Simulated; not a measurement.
Geometry optimisation, RKS PBE/STO-3G.

Input:

```yaml
crystal:
  periodic: [false, false, false]
  atoms:
    - { symbol: C, position_ang: [0.13286, 0.14776, -0.69426] }
    - { symbol: C, position_ang: [0.4156, -1.0925, -0.43348] }
    - { symbol: S, position_ang: [0.11295, -0.55145, 1.23948] }
    - { symbol: Si, position_ang: [-1.19818, 1.18398, 0.11619] }
    - { symbol: H, position_ang: [0.87187, -1.99442, -0.75948] }
    - { symbol: H, position_ang: [-0.33511, 2.30662, 0.53155] }
basis:
  gaussian: { orbitals: STO-3G }
hamiltonian:
  xc: pbe
relax:
  f_tol: 0.02
  max_steps: 50
```

Command:

```bash
$ dft run input.yaml --threads 1 --pin off --max-ram 2048MiB --backend cpu --events-out ev --progress --plain --runs-dir out
```

Where does it end, and by what steps?

The forces met the threshold. Limits of this set-up: minimal basis. After 7 steps the energy has fallen by 0.220 eV; C1 moved furthest, 0.12 Å.

```tsv
step	energy less start (eV)	largest force component (eV/Å)	accepted
0	0.0000	2.651	yes
1	-0.1790	0.538	yes
2	-0.2027	0.268	yes
3	-0.2078	0.305	yes
4	-0.2176	0.130	yes
5	-0.2193	0.086	yes
6	-0.2200	0.043	yes
7	-0.2201	0.009	yes
```

```xyz
6
Properties=species:S:1:pos:R:3
C 0.206 0.196 -0.776
C 0.450 -1.078 -0.420
S 0.096 -0.457 1.251
Si -1.208 1.120 0.135
H 0.809 -2.056 -0.766
H -0.353 2.273 0.576
```

Whether the end is a true minimum wasn't checked by a vibrational analysis.

Time of the run: 21 s on 1 thread of Intel(R) Xeon(R) Platinum 8259CL CPU @ 2.50GHz (Skylake/Cascade Lake) (shared host), peak memory 0.13 GiB.
